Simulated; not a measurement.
CuCp(PH3) (C5H8CuP) was relaxed with r2SCAN-D4 (def2-SVP) in these states: charge +1 doublet, neutral singlet. The geometries follow in no particular order.

A:

```xyz
15

Cu   -0.151    0.179   -0.459
C     0.705    0.659    1.501
C     1.547   -0.291    0.845
C     0.784   -1.479    0.626
C    -0.529   -1.263    1.147
C    -0.577    0.058    1.688
H     0.999    1.659    1.825
H     2.595   -0.145    0.581
H     1.147   -2.399    0.166
H    -1.343   -1.989    1.154
H    -1.435    0.519    2.179
P    -0.773    0.927   -2.326
H    -1.386    0.075   -3.291
H     0.160    1.521   -3.226
H    -1.743    1.969   -2.411
```

B:

```csv
atom,x (Å),y (Å),z (Å)
Cu1,0.363,0.022,0.377
C2,-0.294,0.744,-1.635
C3,-1.294,1.067,-0.661
C4,-1.812,-0.170,-0.088
C5,-1.138,-1.225,-0.694
C6,-0.182,-0.657,-1.666
H7,0.252,1.454,-2.256
H8,-1.633,2.073,-0.403
H9,-2.605,-0.242,0.657
H10,-1.297,-2.290,-0.516
H11,0.477,-1.240,-2.313
P12,1.942,0.089,1.955
H13,1.809,-0.749,3.087
H14,2.144,1.340,2.588
H15,3.270,-0.213,1.568
```

Judge from the bond lengths which geometry belongs to which state (an estimate).

A is the neutral singlet (Cu1–P12 2.105 Å, C5–C6 1.429 Å, Cu1–C2 2.192 Å); B is the charge +1 doublet (Cu1–P12 2.233 Å, C5–C6 1.477 Å, Cu1–C2 2.237 Å).

Of two timed runs behind this (r2SCAN-D4/def2-SVP relaxation; inputs of 15 atoms), the shorter took 25 s of wall time and the longer 1.9 min, on 2 threads of AMD EPYC 7R13. Launch command: `dft run in.yaml --threads 2 --pin off --events-out ev --progress --plain --max-ram 32768MiB --backend cpu`. The hosts were shared, so the times are rough. The program was a development build.
